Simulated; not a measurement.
`B[C](=C)[AlH2]` + `NC#C[SiH3]` → `[AlH2][NH]C#C[SiH3]` + `BC=C` at 298.15 K and 1 bar (ligand exchange at the Al–C bond).

Gas-phase electronic energies from the program, PBE0-D4/def2-TZVP geometries. CCSD(T)/CBS adds triple-zeta CCSD(T) − MP2 to the extrapolated MP2 energy (def2 sets, frozen cores). Each species was taken in one conformer, which may not be the lowest.

```csv
species,CCSD(T)/CBS energy (Eh),H − E (kJ/mol),S (J/(mol·K))
`B[C](=C)[AlH2]`,-346.46179,192.3,333.4
`NC#C[SiH3]`,-422.82576,179.0,332.6
`[AlH2][NH]C#C[SiH3]`,-665.46726,194.3,377.9
`BC=C`,-103.86193,178.1,264.9
```

H − E and S are ideal-gas, rigid-rotor, harmonic terms from PBE0-D4/def2-TZVP, for one conformer and one mirror image of each species. 1 Eh = 2625.50 kJ/mol, R = 8.31446 J/(mol·K).

Q: By hand: ΔE, ΔH, ΔS and ΔG.

A: ΔE = (-665.46726) + (-103.86193) − (-346.46179) − (-422.82576) = -0.04164 Eh = -109.3 kJ/mol. Δ(H − E) = 194.3 + 178.1 − 192.3 − 179.0 = 1.1, so ΔH = -108.2 kJ/mol. ΔS = 377.9 + 264.9 − 333.4 − 332.6 = -23.2 J/(mol·K). ΔG = -108.2 − 298.15 × (-23.2)/1000 = -101.3 kJ/mol.

Q: By hand: the equilibrium constant, and the temperature at which ΔG would vanish if ΔH and ΔS stayed fixed.

A: log₁₀ K = −ΔG/(RT ln 10) = 17.7. ΔG = 0 at ΔH/ΔS = 4664 K, far beyond where these terms or the molecules hold.

ΔH outweighs TΔS. A doubt of 5 kJ/mol in ΔE shifts log₁₀ K by 0.9 here. Other conformers and mirror images would add mixing entropy, several J/(mol·K) or more a flexible species. Modes under 60 cm⁻¹, often nearly free rotors, make the harmonic entropy too high. These are equilibria of isolated gas molecules and say nothing of rates. Largest T1 diagnostic: 0.014 (customary marks: 0.02 for closed shells, 0.045 for open ones).

Wall times of runs on species here (8 to 11 atoms): PBE0-D4/def2-TZVP relaxation (4 runs), 9 to 73 s each; PBE0-D4/def2-TZVP vibrational analysis (4 runs), 58 s to 2.8 min each. They ran on 2 to 4 threads of Arm Neoverse V1 (where recorded). Some hosts were shared, so the times are rough. The program was a development build.
